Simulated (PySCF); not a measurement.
**Assigning NMR signals**

Atoms are numbered as in `[CH:1]#[C:2][C@@H:3]([SiH3:4])[C@H:5]([CH3:6])[SiH3:7]` (H(Xn): hydrogen on atom n).

[PySCF 2.14.0 with density-fitted response routines: PBE0/pcSseg-1 with gauge-including orbitals; GFN2-xTB geometry; a single conformation; relativity neglected; in vacuum; equivalent nuclei averaged]

Scale: $^{13}$C (σ = 186.93 ppm), $^{1}$H (σ = 31.72 ppm) against TMS (reference shieldings calculated alike).

**Question.** Assign these signals to the numbered atoms. $^{13}$C{$^{1}$H} NMR (computed): δ 91.8, 78.6, 23.9, 20.1, 18.9.

**Answer.** 
| δ (ppm) | atoms | environment | reason |
| --- | --- | --- | --- |
| 91.8 | C2 | alkyne carbon | the triple bond shields along its axis, which puts it between sp3 and sp2 carbons |
| 78.6 | C1 | terminal alkyne carbon | the triple bond shields along its axis, which puts it between sp3 and sp2 carbons |
| 23.9 | C5 | sp3 CH bonded to Si | – |
| 20.1 | C6 | methyl carbon | saturated and bonded to C and H only |
| 18.9 | C3 | propargylic sp3 CH bonded to Si | – |

C6 and C3 lie closer than the usual error of such a calculation, so a measured spectrum could show them in the other order.

**Question.** Assign these signals to the numbered atoms. $^{1}$H NMR (400 MHz, computed): δ 4.07 (d, 3H), 3.97 (d, 3H), 1.76 (m, 1H), 1.72 (m, 1H), 1.25 (m, 1H), 1.19 (m, 3H).

**Answer.** 
| δ (ppm) | atoms | environment | reason |
| --- | --- | --- | --- |
| 4.07 | H(Si4) | hydrogen on a silicon bonded to C | – |
| 3.97 | H(Si7) | hydrogen on a silicon bonded to C | – |
| 1.76 | H(C3) | hydrogen on a propargylic sp3 CH bonded to Si | – |
| 1.72 | H(C1) | hydrogen on a terminal alkyne carbon | it lies on the axis of the triple bond, in its shielding cone |
| 1.25 | H(C5) | hydrogen on an sp3 CH bonded to Si | – |
| 1.19 | H(C6) | hydrogen on a methyl carbon | – |

H(Si4) and H(Si7); H(C3) and H(C1); H(C5) and H(C6) lie closer than the usual error of such a calculation, so a measured spectrum could show them in the other order.

Shifts are as computed. Against solution values, carbons near 30 ppm lie about +3 ppm off and those near 130 ppm about +5 ppm. Of 1309 compounds with measured shifts, 239 miss one by over three times the rms of a fit or turn the order of signals round; such compounds aren't used in these exercises. No couplings were computed; multiplicities are counted from neighbouring protons, with m where these are inequivalent, close in shift, in a saturated or five-membered ring or joined by F or P, and br s for small geminal =CH2 splittings.

Cost: the PBE0/pcSseg-1 NMR shielding run behind this (19 atoms in its input) needed 61 s of wall time on one thread of Arm Neoverse N1, with a peak memory of 0.79 GiB. The host was shared with other jobs, which can slow a run.
